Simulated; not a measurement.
**Nudged elastic band run: C₂H₁₀BNSi**

The input (input.yaml):

```yaml
crystal:
  periodic: [false, false, false]
  atoms:
    - { symbol: B, position_ang: [-1.21253, 1.576814, 0.499726] }
    - { symbol: Si, position_ang: [-0.03054, 0.035073, -0.002335] }
    - { symbol: C, position_ang: [1.771049, 0.218904, 0.519156] }
    - { symbol: C, position_ang: [-0.695888, -1.659526, 0.484593] }
    - { symbol: "N", position_ang: [-0.074602, 0.125804, -1.76486] }
    - { symbol: H, position_ang: [-2.400377, 1.463172, 0.5492] }
    - { symbol: H, position_ang: [-0.789633, 2.691197, 0.574546] }
    - { symbol: H, position_ang: [2.193167, 1.169576, 0.18338] }
    - { symbol: H, position_ang: [1.874632, 0.190033, 1.607259] }
    - { symbol: H, position_ang: [2.386252, -0.584107, 0.105743] }
    - { symbol: H, position_ang: [-1.71893, -1.80836, 0.129711] }
    - { symbol: H, position_ang: [-0.713706, -1.782082, 1.570977] }
    - { symbol: H, position_ang: [-0.078859, -2.460654, 0.070248] }
    - { symbol: H, position_ang: [0.393434, 0.887816, -2.239692] }
    - { symbol: H, position_ang: [-0.92547, -0.114359, -2.258351] }
basis:
  gaussian: { orbitals: def2-mTZVP }
hamiltonian:
  xc: b3lyp
neb:
  order_check: false
  images: 7
  f_tol: 0.03
  max_iterations: 44
  final_atoms:
    - { symbol: B, position_ang: [-1.14919887, 1.63180662, 0.59918108] }
    - { symbol: Si, position_ang: [-0.10073094, 0.07166476, -0.13107278] }
    - { symbol: C, position_ang: [1.66676212, 0.22317708, 0.56256313] }
    - { symbol: C, position_ang: [-0.77371193, -1.61572086, 0.38796879] }
    - { symbol: "N", position_ang: [-0.20347591, 0.13995851, -1.87308074] }
    - { symbol: H, position_ang: [-1.65561547, 1.60894261, 1.67936595] }
    - { symbol: H, position_ang: [-1.25720368, 2.65481889, -0.00704533] }
    - { symbol: H, position_ang: [2.1440524, 1.16064074, 0.26688839] }
    - { symbol: H, position_ang: [1.68423744, 0.17350796, 1.65506411] }
    - { symbol: H, position_ang: [2.29430161, -0.59233708, 0.18989661] }
    - { symbol: H, position_ang: [-1.80922008, -1.75093608, 0.07001641] }
    - { symbol: H, position_ang: [-0.73897589, -1.73828267, 1.47314305] }
    - { symbol: H, position_ang: [-0.1882047, -2.43049475, -0.0483476] }
    - { symbol: H, position_ang: [-0.09398353, 1.02513212, -2.35022478] }
    - { symbol: H, position_ang: [0.15896641, -0.61257684, -2.44501528] }
  initial_path:
    images:
      - { positions_ang: [[-1.21253, 1.576814, 0.499726], [-0.03054, 0.035073, -0.002335], [1.771049, 0.218904, 0.519156], [-0.695888, -1.659526, 0.484593], [-0.074602, 0.125804, -1.76486], [-2.400377, 1.463172, 0.5492], [-0.789633, 2.691197, 0.574546], [2.193167, 1.169576, 0.18338], [1.874632, 0.190033, 1.607259], [2.386252, -0.584107, 0.105743], [-1.71893, -1.80836, 0.129711], [-0.713706, -1.782082, 1.570977], [-0.078859, -2.460654, 0.070248], [0.393434, 0.887816, -2.239692], [-0.92547, -0.114359, -2.258351]] }
      - { positions_ang: [[-1.19067314, 1.54831835, 0.52315518], [-0.04162497, 0.04596313, -0.0351603], [1.73838963, 0.23105373, 0.51260619], [-0.69284333, -1.63399128, 0.46409172], [-0.07135899, 0.13417033, -1.8082653], [-2.32894996, 1.41366214, 0.72447971], [-0.81104624, 2.67747685, 0.52069786], [2.17525989, 1.19292057, 0.18218523], [1.82497221, 0.19850217, 1.61948231], [2.36650031, -0.57555064, 0.10910573], [-1.74023171, -1.77626635, 0.11033159], [-0.72011865, -1.74051659, 1.56146567], [-0.10297551, -2.43443405, 0.04924002], [0.47641864, 0.86172085, -2.23514779], [-0.90371919, -0.19372821, -2.26896682]] }
      - { positions_ang: [[-1.16881627, 1.5198227, 0.54658435], [-0.05270994, 0.05685326, -0.0679856], [1.70573025, 0.24320345, 0.50605637], [-0.68979866, -1.60845656, 0.44359045], [-0.06811597, 0.14253665, -1.8516706], [-2.25752291, 1.36415229, 0.89975942], [-0.83245948, 2.6637567, 0.46684972], [2.15735278, 1.21626514, 0.18099046], [1.77531241, 0.20697135, 1.63170563], [2.34674863, -0.56699428, 0.11246846], [-1.76153341, -1.7441727, 0.09095218], [-0.7265313, -1.69895118, 1.55195433], [-0.12709203, -2.4082141, 0.02823205], [0.55940328, 0.83562569, -2.23060358], [-0.88196839, -0.27309741, -2.27958263]] }
      - { positions_ang: [[-1.14695941, 1.49132705, 0.57001353], [-0.06379491, 0.06774339, -0.1008109], [1.67307088, 0.25535318, 0.49950656], [-0.68675399, -1.58292185, 0.42308917], [-0.06487296, 0.15090298, -1.89507589], [-2.18609587, 1.31464243, 1.07503912], [-0.85387272, 2.65003654, 0.41300158], [2.13944567, 1.23960971, 0.17979569], [1.72565262, 0.21544052, 1.64392894], [2.32699694, -0.55843791, 0.11583118], [-1.78283512, -1.71207905, 0.07157277], [-0.73294395, -1.65738578, 1.542443], [-0.15120854, -2.38199415, 0.00722407], [0.64238792, 0.80953054, -2.22605937], [-0.86021758, -0.35246662, -2.29019845]] }
      - { positions_ang: [[-1.12510254, 1.4628314, 0.59344271], [-0.07487987, 0.07863353, -0.1336362], [1.64041151, 0.26750291, 0.49295674], [-0.68370932, -1.55738713, 0.40258789], [-0.06162995, 0.1592693, -1.93848119], [-2.11466882, 1.26513258, 1.25031883], [-0.87528595, 2.63631639, 0.35915344], [2.12153856, 1.26295428, 0.17860092], [1.67599283, 0.2239097, 1.65615225], [2.30724525, -0.54988155, 0.11919391], [-1.80413682, -1.6799854, 0.05219336], [-0.7393566, -1.61582037, 1.53293167], [-0.17532505, -2.35577421, -0.01378391], [0.72537256, 0.78343539, -2.22151515], [-0.83846678, -0.43183583, -2.30081426]] }
      - { positions_ang: [[-1.13112662, 1.50507521, 0.5948773], [-0.08134264, 0.07689133, -0.13299535], [1.64699916, 0.25642145, 0.51035834], [-0.70620997, -1.57197056, 0.39893312], [-0.09709144, 0.15444161, -1.92213108], [-1.99990548, 1.35108509, 1.35758061], [-0.97076539, 2.64094201, 0.26760374], [2.12716702, 1.2373759, 0.20067279], [1.67805398, 0.21130926, 1.65588022], [2.30400934, -0.56049543, 0.13686958], [-1.80540764, -1.69772307, 0.05664912], [-0.73926142, -1.64643594, 1.51798451], [-0.17854496, -2.37445434, -0.02242483], [0.52053354, 0.84385957, -2.25369256], [-0.58910848, -0.47702108, -2.33686452]] }
      - { positions_ang: [[-1.13715071, 1.54731901, 0.59631189], [-0.08780541, 0.07514914, -0.13235449], [1.65358682, 0.24533999, 0.52775993], [-0.72871062, -1.586554, 0.39527834], [-0.13255293, 0.14961391, -1.90578097], [-1.88514214, 1.4370376, 1.46484239], [-1.06624482, 2.64556764, 0.17605405], [2.13279548, 1.21179751, 0.22274465], [1.68011513, 0.19870883, 1.65560818], [2.30077343, -0.57110931, 0.15454526], [-1.80667845, -1.71546074, 0.06110488], [-0.73916625, -1.67705152, 1.50303736], [-0.18176487, -2.39313448, -0.03106575], [0.31569452, 0.90428375, -2.28586997], [-0.33975018, -0.52220633, -2.37291477]] }
      - { positions_ang: [[-1.14317479, 1.58956281, 0.59774649], [-0.09426817, 0.07340695, -0.13171364], [1.66017447, 0.23425853, 0.54516153], [-0.75121128, -1.60113743, 0.39162357], [-0.16801442, 0.14478621, -1.88943085], [-1.77037881, 1.5229901, 1.57210417], [-1.16172425, 2.65019326, 0.08450436], [2.13842394, 1.18621912, 0.24481652], [1.68217629, 0.18610839, 1.65533615], [2.29753752, -0.58172319, 0.17222093], [-1.80794927, -1.73319841, 0.06556065], [-0.73907107, -1.70766709, 1.4880902], [-0.18498478, -2.41181462, -0.03970668], [0.11085549, 0.96470794, -2.31804737], [-0.09039189, -0.56739159, -2.40896503]] }
      - { positions_ang: [[-1.14919887, 1.63180662, 0.59918108], [-0.10073094, 0.07166476, -0.13107278], [1.66676212, 0.22317708, 0.56256313], [-0.77371193, -1.61572086, 0.38796879], [-0.20347591, 0.13995851, -1.87308074], [-1.65561547, 1.60894261, 1.67936595], [-1.25720368, 2.65481889, -0.00704533], [2.1440524, 1.16064074, 0.26688839], [1.68423744, 0.17350796, 1.65506411], [2.29430161, -0.59233708, 0.18989661], [-1.80922008, -1.75093608, 0.07001641], [-0.73897589, -1.73828267, 1.47314305], [-0.1882047, -2.43049475, -0.0483476], [-0.09398353, 1.02513212, -2.35022478], [0.15896641, -0.61257684, -2.44501528]] }
```

Command:

```bash
$ dft run input.yaml --threads 2 --pin off --max-ram 3072MiB --backend cpu --events-out ev --progress --plain --runs-dir out
```

Output, in part (warnings, iteration lines, the closing report on the highest movable image, with atoms numbered from 0):

```
NEB end point (image 0): max|allowed force component| = 2.074e-3 eV/Å (the criterion of neb.relax_end_points is 1.000e-2)
NEB end point (image 8): max|allowed force component| = 1.187e-2 eV/Å (the criterion of neb.relax_end_points is 1.000e-2)
NEB iter   1: max|band force component| = 9.977e0 eV/Å  barrier→ = 1.3174 eV  barrier← = 1.3119 eV  Δτ_max = 0.2000 Å  (251 SCF iters)
NEB iter   2: max|band force component| = 3.075e0 eV/Å  barrier→ = 0.4006 eV  barrier← = 0.3951 eV  Δτ_max = 0.2000 Å  (211 SCF iters)
NEB iter   3: max|band force component| = 1.571e0 eV/Å  barrier→ = 0.2499 eV  barrier← = 0.2443 eV  Δτ_max = 0.1998 Å  (212 SCF iters)
NEB iter   4: max|band force component| = 1.149e0 eV/Å  barrier→ = 0.1051 eV  barrier← = 0.0996 eV  Δτ_max = 0.1970 Å  (209 SCF iters)
NEB iter   5: max|band force component| = 2.779e-1 eV/Å  barrier→ = 0.0383 eV  barrier← = 0.0328 eV  CI = image 4  Δτ_max = 0.0309 Å  (207 SCF iters)
NEB iter   6: max|band force component| = 1.473e-1 eV/Å  barrier→ = 0.0333 eV  barrier← = 0.0278 eV  CI = image 4  Δτ_max = 0.0536 Å  (190 SCF iters)
NEB iter   7: max|band force component| = 1.253e-1 eV/Å  barrier→ = 0.0308 eV  barrier← = 0.0253 eV  CI = image 4  Δτ_max = 0.0348 Å  (209 SCF iters)
NEB iter   8: max|band force component| = 9.952e-2 eV/Å  barrier→ = 0.0299 eV  barrier← = 0.0244 eV  CI = image 4  Δτ_max = 0.1984 Å  (182 SCF iters)
NEB iter   9: max|band force component| = 2.281e-1 eV/Å  barrier→ = 0.0291 eV  barrier← = 0.0235 eV  CI = image 4  Δτ_max = 0.1017 Å  (196 SCF iters)
NEB iter  10: max|band force component| = 6.768e-1 eV/Å  barrier→ = 0.0627 eV  barrier← = 0.0572 eV  CI = image 6  Δτ_max = 0.0499 Å  (206 SCF iters)
NEB iter  11: max|band force component| = 5.857e-1 eV/Å  barrier→ = 0.0472 eV  barrier← = 0.0417 eV  CI = image 6  Δτ_max = 0.0999 Å  (204 SCF iters)
NEB iter  12: max|band force component| = 5.186e-1 eV/Å  barrier→ = 0.0576 eV  barrier← = 0.0521 eV  CI = image 4  Δτ_max = 0.1987 Å  (195 SCF iters)
NEB iter  13: max|band force component| = 1.049e0 eV/Å  barrier→ = 0.0277 eV  barrier← = 0.0222 eV  CI = image 6  Δτ_max = 0.2000 Å  (205 SCF iters)
NEB iter  14: max|band force component| = 3.463e-1 eV/Å  barrier→ = 0.0399 eV  barrier← = 0.0344 eV  CI = image 5  Δτ_max = 0.1975 Å  (201 SCF iters)
NEB iter  15: max|band force component| = 9.197e-1 eV/Å  barrier→ = 0.1038 eV  barrier← = 0.0983 eV  CI = image 4  Δτ_max = 0.1001 Å  (204 SCF iters)
NEB iter  16: max|band force component| = 6.197e-1 eV/Å  barrier→ = 0.0465 eV  barrier← = 0.0410 eV  CI = image 4  Δτ_max = 0.1996 Å  (202 SCF iters)
NEB iter  17: max|band force component| = 1.208e0 eV/Å  barrier→ = 0.1381 eV  barrier← = 0.1325 eV  CI = image 5  Δτ_max = 0.1002 Å  (202 SCF iters)
NEB iter  18: max|band force component| = 7.456e-1 eV/Å  barrier→ = 0.1414 eV  barrier← = 0.1359 eV  CI = image 4  Δτ_max = 0.0499 Å  (197 SCF iters)
NEB iter  19: max|band force component| = 5.241e-1 eV/Å  barrier→ = 0.0701 eV  barrier← = 0.0646 eV  CI = image 3  Δτ_max = 0.0997 Å  (200 SCF iters)
NEB iter  20: max|band force component| = 3.992e-1 eV/Å  barrier→ = 0.0375 eV  barrier← = 0.0319 eV  CI = image 3  Δτ_max = 0.0997 Å  (197 SCF iters)
NEB iter  21: max|band force component| = 1.360e-1 eV/Å  barrier→ = 0.0314 eV  barrier← = 0.0259 eV  CI = image 3  Δτ_max = 0.1151 Å  (196 SCF iters)
NEB iter  22: max|band force component| = 7.580e-2 eV/Å  barrier→ = 0.0296 eV  barrier← = 0.0241 eV  CI = image 3  Δτ_max = 0.1364 Å  (204 SCF iters)
NEB iter  23: max|band force component| = 4.955e-1 eV/Å  barrier→ = 0.0217 eV  barrier← = 0.0162 eV  CI = image 6  Δτ_max = 0.1901 Å  (188 SCF iters)
NEB iter  24: max|band force component| = 6.224e-1 eV/Å  barrier→ = 0.0352 eV  barrier← = 0.0297 eV  CI = image 3  Δτ_max = 0.0999 Å  (205 SCF iters)
NEB iter  25: max|band force component| = 5.072e-1 eV/Å  barrier→ = 0.0401 eV  barrier← = 0.0346 eV  CI = image 4  Δτ_max = 0.0997 Å  (200 SCF iters)
NEB iter  26: max|band force component| = 6.109e-1 eV/Å  barrier→ = 0.0354 eV  barrier← = 0.0299 eV  CI = image 7  Δτ_max = 0.0999 Å  (207 SCF iters)
NEB iter  27: max|band force component| = 4.698e-1 eV/Å  barrier→ = 0.0380 eV  barrier← = 0.0325 eV  CI = image 6  Δτ_max = 0.1001 Å  (210 SCF iters)
NEB iter  28: max|band force component| = 3.941e-1 eV/Å  barrier→ = 0.0293 eV  barrier← = 0.0238 eV  CI = image 6  Δτ_max = 0.1780 Å  (203 SCF iters)
NEB iter  29: max|band force component| = 1.260e-1 eV/Å  barrier→ = 0.0286 eV  barrier← = 0.0231 eV  CI = image 6  Δτ_max = 0.0582 Å  (203 SCF iters)
NEB iter  30: max|band force component| = 3.822e-2 eV/Å  barrier→ = 0.0268 eV  barrier← = 0.0213 eV  CI = image 6  Δτ_max = 0.0239 Å  (195 SCF iters)
NEB iter  31: max|band force component| = 3.919e-2 eV/Å  barrier→ = 0.0265 eV  barrier← = 0.0209 eV  CI = image 6  Δτ_max = 0.0119 Å  (174 SCF iters)
NEB iter  32: max|band force component| = 5.806e-2 eV/Å  barrier→ = 0.0264 eV  barrier← = 0.0208 eV  CI = image 6  Δτ_max = 0.0060 Å  (167 SCF iters)
NEB iter  33: max|band force component| = 4.250e-2 eV/Å  barrier→ = 0.0263 eV  barrier← = 0.0208 eV  CI = image 6  Δτ_max = 0.0030 Å  (166 SCF iters)
NEB iter  34: max|band force component| = 1.555e-2 eV/Å  barrier→ = 0.0263 eV  barrier← = 0.0208 eV  CI = image 6  Δτ_max = 0.0000 Å  (360 SCF iters)
Total energy: -12283.56837416 eV, -451.4128116485 hartree
Atom 0 at    -1.171896     1.624981     0.568581 Å, force     0.000096    -0.004907    -0.006969 eV/Å
Atom 1 at    -0.038159     0.077407    -0.049941 Å, force     0.006304     0.003584     0.002603 eV/Å
Atom 2 at     1.745025     0.216434     0.567499 Å, force    -0.001236    -0.001195    -0.000463 eV/Å
Atom 3 at    -0.718173    -1.624140     0.403737 Å, force    -0.000415     0.002012    -0.002905 eV/Å
Atom 4 at    -0.157528     0.187598    -1.789381 Å, force    -0.005325    -0.001790     0.001362 eV/Å
Atom 5 at    -2.217345     1.502864     1.130122 Å, force    -0.001330     0.000778    -0.002944 eV/Å
Atom 6 at    -0.858906     2.743046     0.286585 Å, force     0.000193     0.001971     0.002454 eV/Å
Atom 7 at     2.207558     1.154094     0.248657 Å, force    -0.001779    -0.002128    -0.000560 eV/Å
Atom 8 at     1.796573     0.185596     1.660297 Å, force     0.003217    -0.000110     0.002056 eV/Å
Atom 9 at     2.360956    -0.602089     0.184685 Å, force    -0.001719     0.000554    -0.001306 eV/Å
Atom 10 at    -1.752979    -1.746707     0.075767 Å, force     0.000522    -0.000170     0.001500 eV/Å
Atom 11 at    -0.701734    -1.776501     1.485773 Å, force     0.000190    -0.001185     0.001739 eV/Å
Atom 12 at    -0.126698    -2.427507    -0.044191 Å, force    -0.000056    -0.000528     0.000081 eV/Å
Atom 13 at     0.079875     1.008696    -2.325919 Å, force    -0.003475    -0.007897     0.001857 eV/Å
Atom 14 at    -0.468572    -0.574471    -2.372970 Å, force     0.004814     0.011011     0.001498 eV/Å
Dipole moment:     0.060506    -0.085966    -0.166548 e Å
```

The run converged. A vibrational analysis at the climbing image gives one clearly imaginary mode, 203i cm⁻¹: a first-order saddle point.

Final band (atoms are numbered from 1 in the order of the input):

```json
{"image": "0", "path coordinate (Å)": "0.00", "energy (kJ/mol)": "0.0", "height of N5 over the plane of its neighbours (Å)": "-0.23"}
{"image": "1", "path coordinate (Å)": "0.19", "energy (kJ/mol)": "0.1", "height of N5 over the plane of its neighbours (Å)": "-0.23"}
{"image": "2", "path coordinate (Å)": "0.38", "energy (kJ/mol)": "0.4", "height of N5 over the plane of its neighbours (Å)": "-0.22"}
{"image": "3", "path coordinate (Å)": "0.57", "energy (kJ/mol)": "0.9", "height of N5 over the plane of its neighbours (Å)": "-0.21"}
{"image": "4", "path coordinate (Å)": "0.76", "energy (kJ/mol)": "1.5", "height of N5 over the plane of its neighbours (Å)": "-0.20"}
{"image": "5", "path coordinate (Å)": "0.95", "energy (kJ/mol)": "2.1", "height of N5 over the plane of its neighbours (Å)": "-0.14"}
{"image": "6", "path coordinate (Å)": "1.13", "energy (kJ/mol)": "2.5", "height of N5 over the plane of its neighbours (Å)": "0.00"}
{"image": "7", "path coordinate (Å)": "1.74", "energy (kJ/mol)": "1.3", "height of N5 over the plane of its neighbours (Å)": "0.19"}
{"image": "8", "path coordinate (Å)": "2.34", "energy (kJ/mol)": "0.5", "height of N5 over the plane of its neighbours (Å)": "0.21"}
```

Time of the run: 13 min on 2 threads of Intel(R) Xeon(R) Platinum 8488C (Sapphire Rapids), on a shared host, peak memory 0.35 GiB.
